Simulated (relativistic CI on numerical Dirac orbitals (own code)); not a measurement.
Radial Dirac CI calculation of Cl XIV.

Command:

```sh
python run_levels.py task.json out
```

Input:

```
atom Cl  Z=17  charge=13  electrons=4
nucleus A=35  rms_radius_fm=3.3654
hamiltonian dirac-coulomb  breit=on  qed=on  c_scale=1
orbitals kli  potential=per-configuration
slater_scale 1
correlation none
mixing on
grid step=0.0125 r_max=7.3
scf mixing=0.05 start=green max_iterations=150 tolerance=2e-08 node_fill=0.05
configurations
  [He] 2s2
  [He] 2s 2p
end
```

Output:

```
SCF 1: [He] 2s2
 iter      energy (Ha)   residual   last orbital (Ha)
    1      -335.972923   1.19e+00    -31.95854
    2      -336.041167   1.13e+00    -31.70999
    3      -336.669436   1.35e-02    -27.39876
    4      -336.669428   9.82e-03    -27.40784
    5      -336.669355   1.06e-04    -27.37340
    6      -336.669354   2.94e-05    -27.37388
    7      -336.669354   4.64e-06    -27.37394
    8      -336.669354   1.95e-07    -27.37396
    9      -336.669354   1.55e-08    -27.37396
SCF 2: [He] 2s 2p
 iter      energy (Ha)   residual   last orbital (Ha)
    1      -334.742625   1.21e+00    -31.70874
    2      -334.825698   1.15e+00    -31.41077
    3      -335.590301   2.90e-02    -26.45359
    4      -335.590502   2.10e-02    -26.40582
    5      -335.590651   4.50e-04    -26.27970
    6      -335.590652   1.99e-04    -26.27788
    7      -335.590652   3.95e-06    -26.27841
    8      -335.590652   1.57e-06    -26.27838
    9      -335.590652   8.32e-08    -26.27839
   10      -335.590652   9.18e-10    -26.27839
orbital energies (Ha): 1s -125.8605  2s -27.3740
configuration averages (Ha): Dirac-Coulomb, Breit, QED
  2s2                           -336.669354    0.072996    0.072990
  2s 2p                         -335.590652    0.073366    0.069242
levels: no., configuration, term, J, E (cm-1), weight
   1 2s2                    1S   0                0.0  1.00
   2 2s 2p                  3P*  0           172076.1  1.00
   3 2s 2p                  3P*  1           177677.3  1.00
   4 2s 2p                  3P*  2           190491.7  1.00
   5 2s 2p                  1P*  1           391488.9  1.00
lowest total energy -336.523369 Ha
end: converged
```

Against the reference input this run has: SCF mixing 0.05. The reference run ends at -336.523369 Ha with Breit and QED terms. The change (SCF mixing 0.05) leaves the energy and the levels as they were.
